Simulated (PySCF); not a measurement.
A series of related compounds: SMILES [CH3][Mo]([CH3])([CH3])([CH3])=[Se], C₄H₁₂MoSe; SMILES [F][Mo]([F])([F])([F])=[Se], F₄MoSe; SMILES [Se]=[Mo]([Br])([Br])([Br])[Br], Br₄MoSe; SMILES [Cl][Mo]([Cl])([Cl])([Cl])=[Se], Cl₄MoSe.

PySCF calculation with B3LYP/pcSseg-1 (def2-TZVP on Mo) with gauge-including orbitals and PBE0-D3(BJ)/def2-SVP geometry; rapidly exchanging positions averaged, one computed conformer, isolated molecule, scalar relativity only through the core potential.

Shifts are taken against calculated references (same method and geometry level): 77Se vs Me2Se.

**Question.** How does the 77Se shift change along the series?

**Answer.** 
```csv
compound,change,δ (ppm),HOMO–LUMO gap (eV)
MoSeMe4,ligand (all four): Cl to Me,2367,3.34
MoSeF4,ligand (all four): Cl to F,2947,4.21
MoSeBr4,ligand (all four): Cl to Br,3261,2.24
MoSeCl4,base,3296,3.03
```

Mo is described by an effective core potential, so it has no shielding of its own here; spin–orbit effects on the atoms bonded to it, which can be large, are absent, and the values of these neighbours are rough. Relativistic effects, spin–orbit coupling among them, are left out; they matter for Se and for the light atoms bonded to it. The averaged C atoms aren't alike in the static structure (σ from 109 to 131 ppm); the average presumes fast exchange among these sites.

Run times: 4 timed runs behind this (B3LYP/pcSseg-1 Mo:def2-TZVP NMR shielding; inputs of 6 to 18 atoms) took 9.9 to 80 s of wall time each, on one thread of AMD EPYC or Arm Neoverse V1 (where recorded). Some hosts were shared with other jobs, which can slow a run.
